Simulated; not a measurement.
Someone proposes this structure and relaxes it. C2H8AlN (intended: SMILES NC[CH2][AlH2]), H7 moved onto N1.

```xyz
12

N     -1.8130     0.7136     0.1240
C     -0.5291     0.2085     0.6053
C      0.4374    -0.0469    -0.5550
Al     2.1965    -0.7378     0.1032
H     -2.2238     0.0157    -0.5382
H     -1.6495     1.5993    -0.4082
H     -2.1372     0.9166     1.1233
H     -0.7007    -0.7360     1.1663
H      0.0088    -0.8000    -1.2497
H      0.6235     0.8964    -1.1109
H      2.7202    -2.1686    -0.3744
H      3.0669     0.1391     1.1144
```
Charge 0, spin multiplicity 1.

Calculation: PBE0/def2-TZVP, restricted as run.

After 38 energy evaluations the energy has fallen by 1.90 eV and it rearranges. Against the start: Newly counted as bonds: C2–Al4 (2.93 → 2.01 Å). The end point (C1): minimum.

Final geometry:
Bond lengths (Å): N1–C2 1.496, N1–H5 1.027, N1–H6 1.035, N1–H7 1.017, C2–C3 1.530, C2–Al4 2.013, C2–H8 1.089, C3–Al4 1.972, C3–H9 1.090, C3–H10 1.095, Al4–H11 1.587, Al4–H12 1.633; angles (°): C2–N1–H5 114.0, C2–N1–H6 105.6, C2–N1–H7 111.5, H5–N1–H6 108.8, H5–N1–H7 109.4, H6–N1–H7 107.3, N1–C2–C3 107.7, N1–C2–Al4 105.8, N1–C2–H8 108.4, C3–C2–Al4 66.0, C3–C2–H8 119.1, Al4–C2–H8 140.8, C2–C3–Al4 68.9, C2–C3–H9 110.9, C2–C3–H10 116.7, Al4–C3–H9 113.6, Al4–C3–H10 130.3, H9–C3–H10 109.5, C2–Al4–C3 45.1, C2–Al4–H11 129.2, C2–Al4–H12 99.1, C3–Al4–H11 125.8, C3–Al4–H12 110.6, H11–Al4–H12 122.0.

Another start of this set ends 1.96 eV lower at this level (AlH4N + C2H4, closest contact C···Al 2.62 Å; Cs). Bonds are judged by distance (1.2 times the sum of covalent radii, 1.32 for bridging hydrogen, 1.5 where pieces are held stiffly; atoms across a flat four-ring of two O, N, S or halogen bridges, and doubly bridged s-block atoms, are not joined).
